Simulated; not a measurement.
Ideal-gas functions of `[SiH3]C1=CO1` at 400 K and 1 bar, from a frequency run at PBE0-D4/def2-TZVP.

Molar mass 72.14 g/mol, point group Cs (symmetry number 1), electronic degeneracy 1, moments of inertia 22.221, 154.02, 170.319 u Å². Harmonic wavenumbers (cm⁻¹, unscaled): 91, 143, 158, 289, 606, 651, 674, 876, 912, 916, 950, 1090, 1296, 1825, 2235, 2236, 2241, 3232.

Use S(trans) = R[1.5 ln M + 2.5 ln T − 1.1517]; rotational temperatures θ = 24.2544 K / I; S(rot) = R[ln(√π/σ · √(T³/θAθBθC)) + 1.5]; for each mode x = 1.438777 ν̃/T, S = R[x/(eˣ − 1) − ln(1 − e⁻ˣ)] and H = RT x/(eˣ − 1); 1 cm⁻¹ = 0.0119627 kJ/mol; R = 8.31446 J/(mol·K).

Q: By hand: the entropy, in J/(mol·K).

A: Translation 168.3. Rotation: θ = 1.0915, 0.1575, 0.1424 K, giving 107.4. Vibration, mode by mode: 17.64, 13.93, 13.12, 8.36, 3.31, 2.91, 2.73, 1.54, 1.38, 1.37, 1.24, 0.83, 0.45, 0.09, 0.02, 0.02, 0.02, 0.00, in all 69.0. Electronic 0.0. Sum 344.7 J/(mol·K).

Q: By hand: H − E and G − E in kJ/mol, counted from the electronic energy.

A: Zero-point energy ½ × 20421 × 0.0119627 = 122.1; thermal vibration 14.4; translation, rotation and pV give 4 RT = 13.3. H − E = 149.8 kJ/mol, and G − E = 149.8 − 400 × 344.7/1000 = 11.9 kJ/mol.

Vibration gives 20 % of the entropy, 31.6 J/(mol·K) of it from the modes under 150 cm⁻¹: soft modes count most, and the harmonic formula is weakest for them.

Wall-clock times of runs on this molecule (8 atoms): PBE0-D4/def2-TZVP relaxation, 43 s; PBE0-D4/def2-TZVP vibrational analysis, 1.7 min. They ran on 2 threads of Arm Neoverse V1. The hosts were shared, so the times are rough. The program was a development build.
